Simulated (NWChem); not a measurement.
System: C₆H₅CuO; SMILES of its parts [Cu+]<-[C-]#[O+].c1[cH-]ccc1

Input file for NWChem:

```
start job
memory heap 200 mb stack 900 mb global 1100 mb
geometry units angstroms noautosym nocenter noautoz
  Cu     0.000000     0.000000    -0.346364
  C     -0.973177    -0.726125     1.417871
  C     -0.991314     0.701161     1.417871
  C      0.360511     1.159466     1.417871
  C      1.214122     0.015428     1.417871
  C      0.389858    -1.149931     1.417871
  H     -1.840017    -1.372883     1.451533
  H     -1.874285     1.325716     1.451533
  H      0.681645     2.192220     1.451533
  H      2.295565     0.029150     1.451533
  H      0.737092    -2.174204     1.451533
  O      0.000000     0.000000    -3.248391
  C      0.000000     0.000000    -2.098375
end
basis spherical
  * library 6-31g*
end
dft
  xc hfexch
  iterations 150
end
property
  efieldgrad
end
task dft property
```

Excerpt of the output:

```
             Northwest Computational Chemistry Package (NWChem) 7.3.0
             --------------------------------------------------------

                             Geometry "geometry" -> ""
                             -------------------------

 Output coordinates in angstroms (scale by  1.889725989 to convert to a.u.)

  No.       Tag          Charge          X              Y              Z
 ---- ---------------- ---------- -------------- -------------- --------------
    1 Cu                  29.0000     0.00000000     0.00000000    -0.34636400
    2 C                    6.0000    -0.97317700    -0.72612500     1.41787100
    3 C                    6.0000    -0.99131400     0.70116100     1.41787100
    4 C                    6.0000     0.36051100     1.15946600     1.41787100
    5 C                    6.0000     1.21412200     0.01542800     1.41787100
    6 C                    6.0000     0.38985800    -1.14993100     1.41787100
    7 H                    1.0000    -1.84001700    -1.37288300     1.45153300
    8 H                    1.0000    -1.87428500     1.32571600     1.45153300
    9 H                    1.0000     0.68164500     2.19222000     1.45153300
   10 H                    1.0000     2.29556500     0.02915000     1.45153300
   11 H                    1.0000     0.73709200    -2.17420400     1.45153300
   12 O                    8.0000     0.00000000     0.00000000    -3.24839100
   13 C                    6.0000     0.00000000     0.00000000    -2.09837500

 Effective nuclear repulsion energy (a.u.)     565.8314980425

  xc_inp: hfexch multiplicative factor not found.
                              NWChem Property Module
                              ----------------------

  itol2e modified to match energy
  convergence criterion.

                                 NWChem DFT Module
                                 -----------------

 Summary of "ao basis" -> "ao basis" (spherical)
 ------------------------------------------------------------------------------
       Tag                 Description            Shells   Functions and Types
 ---------------- ------------------------------  ------  ---------------------
 Cu                          6-31g*                 12       34   5s4p2d1f
 C                           6-31g*                  6       14   3s2p1d
 H                           6-31g*                  2        2   2s
 O                           6-31g*                  6       14   3s2p1d

  itol2e modified to match energy
  convergence criterion.

            General Information
            -------------------
          SCF calculation type: DFT
          Wavefunction type:  closed shell.
          No. of atoms     :    13
          No. of electrons :    78
           Alpha electrons :    39
            Beta electrons :    39
          Charge           :     0
          Spin multiplicity:     1
          Use of symmetry is: off; symmetry adaption is: off
          Maximum number of iterations: 150
          AO basis - number of functions:   142
                     number of shells:    64
          Convergence on energy requested:  1.00D-07
          Convergence on density requested:  1.00D-05
          Convergence on gradient requested:  5.00D-04

              XC Information
              --------------
                     Hartree-Fock (Exact) Exchange  1.000

      Superposition of Atomic Density Guess
      -------------------------------------

 Sum of atomic energies:       -1941.85474610

      Non-variational initial energy
      ------------------------------

 Total energy =   -1946.617562
 1-e energy   =   -3819.379718
 2-e energy   =    1306.930658
 HOMO         =      -0.255453
 LUMO         =      -0.016632

   convergence    iter        energy       DeltaE   RMS-Dens  Diis-err
 ---------------- ----- ----------------- --------- --------- ---------
 d= 0,ls=0.0,diis     1  -1943.3948681255 -2.51D+03  1.55D-02  1.92D+00
 d= 0,ls=0.0,diis     2  -1943.2980710779  9.68D-02  9.97D-03  5.63D+00
 d= 0,ls=0.0,diis     3  -1943.6055555285 -3.07D-01  1.65D-03  5.65D-02
 d= 0,ls=0.0,diis     4  -1943.6108625465 -5.31D-03  7.53D-04  2.04D-02
 d= 0,ls=0.0,diis     5  -1943.6129264744 -2.06D-03  1.65D-04  3.33D-04
  Resetting Diis
 d= 0,ls=0.0,diis     6  -1943.6129850070 -5.85D-05  6.15D-05  3.88D-05
 d= 0,ls=0.0,diis     7  -1943.6129922242 -7.22D-06  1.94D-05  3.49D-06
 d= 0,ls=0.0,diis     8  -1943.6129928421 -6.18D-07  5.72D-06  1.21D-06
 d= 0,ls=0.0,diis     9  -1943.6129929937 -1.52D-07  6.73D-06  2.77D-07
 d= 0,ls=0.0,diis    10  -1943.6129930366 -4.28D-08  1.72D-06  9.90D-08

         Total DFT energy =    -1943.612993036578
      One electron energy =    -3827.866897173339
           Coulomb energy =     1425.266681767974
    Exchange-Corr. energy =     -106.844275673676
 Nuclear repulsion energy =      565.831498042463

 Numeric. integr. density =        0.000000000000

                       DFT Final Molecular Orbital Analysis
                       ------------------------------------

 Vector   37  Occ=2.000000D+00  E=-4.645449D-01
              MO Center= -9.0D-09,  1.1D-07, -5.2D-01, r^2= 1.3D+00
   Bfn.  Coefficient  Atom+Function         Bfn.  Coefficient  Atom+Function
  ----- ------------  ---------------      ----- ------------  ---------------
    20      0.623479   1 Cu d  0             25      0.383561   1 Cu d  0
    10      0.215666   1 Cu s                13      0.177558   1 Cu pz
    14     -0.165762   1 Cu s               133     -0.156775  13 C  pz
   134     -0.135613  13 C  s               130     -0.109556  13 C  s
   119      0.107965  12 O  pz              120      0.083312  12 O  s

 Vector   38  Occ=2.000000D+00  E=-2.916637D-01
              MO Center= -6.0D-08, -3.5D-07,  1.0D+00, r^2= 3.3D+00
   Bfn.  Coefficient  Atom+Function         Bfn.  Coefficient  Atom+Function
  ----- ------------  ---------------      ----- ------------  ---------------
    53      0.311166   3 C  pz               81     -0.278408   5 C  pz
    57      0.276182   3 C  pz               85     -0.247107   5 C  pz
    95     -0.225070   6 C  pz               99     -0.199766   6 C  pz
    21      0.162779   1 Cu d  1             39      0.139307   2 C  pz
    11      0.131659   1 Cu px               43      0.123645   2 C  pz

[...]

          -----------------------
          Electric field gradient
          -----------------------

 1 a.u. = 0.324123 10**(16) esu/cm**3  ( or statvolts/cm**2 ) = 0.97174 10**(22) v/m**2

 ------------------------------------------------------------
   Atom      X         Y         Z
 ------------------------------------------------------------
    1 Cu   0.00000   0.00000  -0.65453
 ------------------------------------------------------------

 Electric field gradient in molecular frame (a.u.)
         XX             YY             ZZ             XY             XZ             YZ
 ------------------------------------------------------------------------------------------
        0.220060       0.220061      -0.440122       0.000000      -0.000000       0.000000

 Principal components (a.u.) and orientation
 of principal axis w.r.t. absolute frame                      Asymmetry parameter eta
 --------------------------------------------------------------------------------------
       -0.440122       0.220061       0.220060                       0.000002

        0.000000       0.377037       0.926198
       -0.000000       0.926198      -0.377037
        1.000000       0.000000      -0.000000

 ------------------------------------------------------------
   Atom      X         Y         Z
 ------------------------------------------------------------
    2 C   -1.83904  -1.37218   2.67939
 ------------------------------------------------------------

 Electric field gradient in molecular frame (a.u.)
         XX             YY             ZZ             XY             XZ             YZ
 ------------------------------------------------------------------------------------------
        0.105206       0.106493      -0.211699      -0.002180       0.035707       0.026643

 Principal components (a.u.) and orientation
 of principal axis w.r.t. absolute frame                      Asymmetry parameter eta
 --------------------------------------------------------------------------------------
       -0.217874       0.109752       0.108122                       0.007480

       -0.110029       0.795296      -0.596152
       -0.082101       0.590472       0.802871
        0.990532       0.137284       0.000326

 ------------------------------------------------------------
   Atom      X         Y         Z
 ------------------------------------------------------------
    3 C   -1.87331   1.32500   2.67939
 ------------------------------------------------------------

 Electric field gradient in molecular frame (a.u.)
         XX             YY             ZZ             XY             XZ             YZ
 ------------------------------------------------------------------------------------------
        0.105089       0.106611      -0.211700       0.002141       0.036374      -0.025726

 Principal components (a.u.) and orientation
 of principal axis w.r.t. absolute frame                      Asymmetry parameter eta
 --------------------------------------------------------------------------------------
       -0.217875       0.109752       0.108123                       0.007479

       -0.112083       0.807272       0.579438
        0.079272      -0.573990       0.815016
        0.990532       0.137283       0.000340

 ------------------------------------------------------------
   Atom      X         Y         Z
 ------------------------------------------------------------
    4 C    0.68127   2.19107   2.67939
 ------------------------------------------------------------

 Electric field gradient in molecular frame (a.u.)
         XX             YY             ZZ             XY             XZ             YZ
 ------------------------------------------------------------------------------------------
        0.107724       0.103975      -0.211699      -0.001285      -0.013227      -0.042543

 Principal components (a.u.) and orientation
 of principal axis w.r.t. absolute frame                      Asymmetry parameter eta
 --------------------------------------------------------------------------------------
       -0.217874       0.109752       0.108122                       0.007478

        0.040757       0.296476       0.954170
        0.131095       0.945122      -0.299264
        0.990532      -0.137284       0.000346

 ------------------------------------------------------------
   Atom      X         Y         Z
 ------------------------------------------------------------
    5 C    2.29436   0.02915   2.67939
 ------------------------------------------------------------

 Electric field gradient in molecular frame (a.u.)
         XX             YY             ZZ             XY             XZ             YZ
 ------------------------------------------------------------------------------------------
        0.103578       0.108122      -0.211700      -0.000062      -0.044548      -0.000567

 Principal components (a.u.) and orientation
 of principal axis w.r.t. absolute frame                      Asymmetry parameter eta
 --------------------------------------------------------------------------------------
       -0.217875       0.109752       0.108123                       0.007478

        0.137273       0.990478      -0.010422
        0.001748       0.010279       0.999946
        0.990532      -0.137284      -0.000320

 ------------------------------------------------------------
   Atom      X         Y         Z
 ------------------------------------------------------------
    6 C    0.73672  -2.17305   2.67939
 ------------------------------------------------------------

 Electric field gradient in molecular frame (a.u.)
         XX             YY             ZZ             XY             XZ             YZ
 ------------------------------------------------------------------------------------------
        0.107651       0.104049      -0.211700       0.001386      -0.014305       0.042193

 Principal components (a.u.) and orientation
 of principal axis w.r.t. absolute frame                      Asymmetry parameter eta
 --------------------------------------------------------------------------------------
       -0.217875       0.109752       0.108122                       0.007480

        0.044082      -0.315454       0.947916
       -0.130014       0.938958       0.318519
        0.990532       0.137283      -0.000378

 ------------------------------------------------------------
   Atom      X         Y         Z
 ------------------------------------------------------------
    7 H   -3.47713  -2.59437   2.74300
 ------------------------------------------------------------

 Electric field gradient in molecular frame (a.u.)
         XX             YY             ZZ             XY             XZ             YZ
 ------------------------------------------------------------------------------------------
       -0.153797      -0.018833       0.172630      -0.227150       0.012599       0.009400

 Principal components (a.u.) and orientation
 of principal axis w.r.t. absolute frame                      Asymmetry parameter eta
 --------------------------------------------------------------------------------------
       -0.323775       0.173127       0.150647                       0.069431

        0.801091       0.025365      -0.598005
        0.597705       0.018931       0.801492
       -0.031651       0.999499      -0.000004

 ------------------------------------------------------------
   Atom      X         Y         Z
 ------------------------------------------------------------
    8 H   -3.54189   2.50524   2.74300
 ------------------------------------------------------------

 Electric field gradient in molecular frame (a.u.)
         XX             YY             ZZ             XY             XZ             YZ
 ------------------------------------------------------------------------------------------
       -0.165236      -0.007394       0.172630       0.223434       0.012834      -0.009078

 Principal components (a.u.) and orientation
 of principal axis w.r.t. absolute frame                      Asymmetry parameter eta
 --------------------------------------------------------------------------------------
       -0.323775       0.173128       0.150648                       0.069430

        0.816002       0.025843       0.577471
       -0.577182      -0.018274       0.816411
       -0.031651       0.999499      -0.000005

 ------------------------------------------------------------
   Atom      X         Y         Z
 ------------------------------------------------------------
    9 H    1.28812   4.14270   2.74300
 ------------------------------------------------------------

 Electric field gradient in molecular frame (a.u.)
         XX             YY             ZZ             XY             XZ             YZ
 ------------------------------------------------------------------------------------------
        0.108865      -0.281494       0.172629      -0.134373      -0.004667      -0.015011

 Principal components (a.u.) and orientation
 of principal axis w.r.t. absolute frame                      Asymmetry parameter eta
 --------------------------------------------------------------------------------------
       -0.323774       0.173127       0.150647                       0.069431

        0.296774      -0.009394       0.954901
        0.954423      -0.030225      -0.296923
        0.031651       0.999499      -0.000004

[...]
```

Level: Hartree-Fock/6-31G* (spherical d). All runs use the structure optimised with B3LYP/6-31G* (spherical d). Not confirmed as a minimum by frequencies. NWChem prints the field gradient with the sign opposite to the second derivative of the potential.
